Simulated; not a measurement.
`C#C[O][Zn][CH3]` + HBr → `[CH3][Zn][Br]` + `C#CO`  (ligand exchange at a Zn–O bond)

Isolated molecules relaxed with PBE0-D4/def2-TZVP; ΔE leaves out vibrations. CCSD(T)/CBS adds triple-zeta CCSD(T) − MP2 to the extrapolated MP2 energy (def2 sets, frozen cores). This one scheme is used for every species. DFT in def2-TZVPP. For Br outer-core shells are correlated without core-valence functions, which leaves a few kJ/mol of doubt a bond. Scalar relativity is left out up to krypton. Each species was taken in one conformer, which may not be the lowest.

`C#C[O][Zn][CH3]`:

Cartesian coordinates in Å:
```
C -2.137 -2.315 0.701
C -1.138 -1.958 0.129
O -0.075 -1.598 -0.486
Zn 0.571 0.094 -0.364
C 1.337 1.849 -0.304
H -3.015 -2.652 1.194
H 0.957 2.391 0.564
H 2.423 1.784 -0.229
H 1.078 2.405 -1.206
```

HBr:

Z-matrix (Å, degrees):
```
Br
H 1 1.420
```

`[CH3][Zn][Br]`:

```xyz
6

C     0.578    0.050    0.592
Zn   -0.768   -0.067   -0.786
Br   -2.336   -0.202   -2.390
H     0.317   -0.596    1.431
H     0.661    1.076    0.953
H     1.548   -0.261    0.200
```

`C#CO`:

Cartesian coordinates in Å:
```
C 0.207 0.700 0.840
C 0.109 -0.136 -0.012
O 0.064 -1.080 -0.907
H 0.289 1.444 1.594
H -0.669 -0.927 -1.515
```

Task: Is it downhill or uphill in electronic energy at CCSD(T)/CBS, and by how much? (An estimate is asked.)

Result: The calculation gave: Downhill: ΔE = -0.81 eV.

Task: What do these levels give: LDA (SPW92), BLYP-D4, r2SCAN, PBE0, MP2/def2-SVP, MP2/def2-QZVPP? (Estimate.)

Result: the program gave: LDA (SPW92) -0.74, BLYP-D4 -0.67, r2SCAN -0.76, PBE0 -0.84, MP2/def2-SVP -0.66, MP2/def2-QZVPP -0.77 eV.

Largest T1 diagnostic among the species: 0.016.

Leaving LDA and LC-ωPBE aside and taking each functional with its dispersion term where it has one, the values, not all of them listed here, spread over 0.17 eV, from BHLYP-D4 to BLYP-D4. From r2SCAN to r2SCAN0 (25 % exact exchange), in def2-TZVPP and without D4, ΔE moves by −0.08 eV. In def2-TZVPP, CCSD(T) changes the Hartree–Fock value by +0.23 eV (the triples alone add +0.03 eV) and MP2 changes it by +0.23 eV.

Wall-clock times of runs on species here (2 to 9 atoms): CCSD(T)/def2-SVP single point (2 runs), 0.3 to 0.45 s each on 2 to 4 threads; PBE0-D4/def2-TZVPP single point (4 runs), 0.45 to 4.4 s each on 2 to 4 threads; CCSD(T)/def2-TZVPP single point (2 runs), 0.89 to 2.7 s each on 2 to 4 threads; PBE0-D4/def2-TZVP vibrational analysis (4 runs), 3.5 to 68 s each on 2 to 4 threads, plus one NVIDIA H100 GPU for one of the runs. They ran on various AMD EPYC and Arm Neoverse processors. The hosts and some GPUs were shared, and the program was a development build.
